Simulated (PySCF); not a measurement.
From one molecule to another.

First species: N-cyanomethanimine, C2H2N2.
Numbering: `[CH2:1]=[N:2][C:3]#[N:4]` (hydrogens: H5, H6 on C1)

Second species: C8H8Si.
SMILES: `C1=Cc2ccccc2[SiH2]1`

Levels: CAM-B3LYP/def2-SVPD for dipole moment, HOMO energy, LUMO energy, HOMO–LUMO gap, static isotropic polarisability and electronic spatial extent ⟨r²⟩ about the centre of nuclear charge; TDDFT CAM-B3LYP/def2-SVPD for lowest singlet excitation; TDA CAM-B3LYP/def2-SVPD for lowest triplet excitation (Tamm–Dancoff); ΔSCF CAM-B3LYP/def2-SVPD for vertical ionisation energy; PBE0-D3(BJ)/def2-SVP for rotational constant A and rotational constant C. Geometries: PBE0-D3(BJ)/def2-SVP. All species are isolated and taken at one optimised geometry, non-relativistic unless stated. Electronic properties by PySCF.

```tsv
property	column X	column Y
dipole moment	4.67 D	0.63 D
HOMO energy	-9.94 eV	-7.79 eV
LUMO energy	-1.43 eV	-0.38 eV
HOMO–LUMO gap	8.51 eV	7.41 eV
lowest singlet excitation	4.17 eV	4.50 eV
lowest triplet excitation (Tamm–Dancoff)	3.63 eV	3.04 eV
static isotropic polarisability	37.4 au	116.6 au
vertical ionisation energy	11.04 eV	8.36 eV
electronic spatial extent ⟨r²⟩ about the centre of nuclear charge	253 bohr²	1310 bohr²
rotational constant A	69.604 GHz	3.005 GHz
rotational constant C	4.977 GHz	0.880 GHz
```

Task: Which column belongs to which species?

Result: Column X is the first species and column Y the second. The first has 6 atoms and 28 electrons, the second 17 and 70.

Task: How does each property change from the first species to the second?

Result: dipole moment -4.04 D; HOMO energy +2.15 eV; LUMO energy +1.05 eV; HOMO–LUMO gap -1.10 eV; lowest singlet excitation +0.33 eV; lowest triplet excitation (Tamm–Dancoff) -0.59 eV; static isotropic polarisability +79.2 au; vertical ionisation energy -2.68 eV; electronic spatial extent ⟨r²⟩ about the centre of nuclear charge +1057 bohr²; rotational constant A -66.599 GHz; rotational constant C -4.097 GHz.

On the first: The principal polarisabilities are 23.5, 29.7 and 59.1 au; their mean is the isotropic value.

On the second: The polarisability is 17.28 Å³ as a volume (1 au = 0.148185 Å³), or 1.67 au for each of the 70 electrons. The 10 singlets span 4.50 to 6.96 eV, and their oscillator strengths add up to 0.90.

Wall time of the runs with 6 to 17 atoms in the input: PBE0-D3(BJ)/def2-SVP geometry optimisation (2 runs), 9.2 to 67 s each; TDDFT CAM-B3LYP/def2-SVPD (2 runs), 17 s to 3.5 min each. They ran on one thread of Arm Neoverse V1 (where recorded). This isn't a like-for-like benchmark. Some hosts were shared with other jobs.
